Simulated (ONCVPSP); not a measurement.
**Pseudopotential generation for Pt: ONCV, LDA (Perdew-Zunger), scalar-relativistic.**

```
Element                 : Pt (Z = 78)
Generator               : ONCVPSP 4.0.1
Type                    : optimised norm-conserving Vanderbilt (ONCV)
Functional              : LDA (Perdew-Zunger)
Relativity              : scalar-relativistic
Frozen core             : [Xe] 4f14
Valence charge          : 10
Reference configuration : 5d9 6p1
Partial waves           : s scattering state at 0.27 Ha: rc 2.00 bohr, ncon 5, nbas 8, qcut 3 1/bohr, 2 projectors, debl 1.8 Ha; 6p: rc 2.50 bohr, ncon 3, nbas 6, qcut 3.2 1/bohr, 2 projectors, debl 0.4 Ha; 5d: rc 2.20 bohr, ncon 4, nbas 9, qcut 8.4 1/bohr, 1 projector
Local potential         : polynomial inside 1.45 bohr (lpopt 4, dvloc0 0 Ha)
Core correction         : none
```

In the s channel the program set the typed energies aside and used 0.050, 1.850 Ha.

All-electron outer shells of the reference configuration (LDA (Perdew-Zunger), scalar-relativistic, ld1.x):

```
shell  level (eV)  outermost node (bohr)  outermost maximum (bohr)
   5p      -58.31                   0.53                      0.98
   5d       -8.30                   0.57                      1.26
   6p       -2.03                   1.36                      3.38
```

(1) Estimate the cutoffs (Ha) at which the residual kinetic energy of the hardest occupied pseudo-wave falls to 1 and 0.1 mHa per electron.

(2) Does the potential have ghost states?

(3) Which valence shell sets the plane-wave cutoff?

(4) Tests: 5d9 6s1 6p0; 5d9 6p0; 5d8 6p0; 5d8 6s1 6p1. Which has the largest error in its energy relative to the reference configuration, and how large is it?

Answers

(1) 19 Ha and 23 Ha.

(2) Ghosts flagged at negative energy: s at -49.3 eV (a further GHOST(-) flag falls on a real empty level of the atom); GHOST(+) flagged for p at 20.1 eV, s at 359.3 eV. A true bound ghost makes a file unfit for plane-wave use.

(3) 5d: 19 Ha for 1 mHa per electron, against 3 Ha for 6p.

(4) 5d8 6s1 6p1, with -28 meV (all-electron minus pseudo) on +1.41 eV.

The ONCVPSP run behind this took 4.7 s on one thread (processor not recorded). Command: `oncvpsp.x < Pt.dat > Pt.out`.
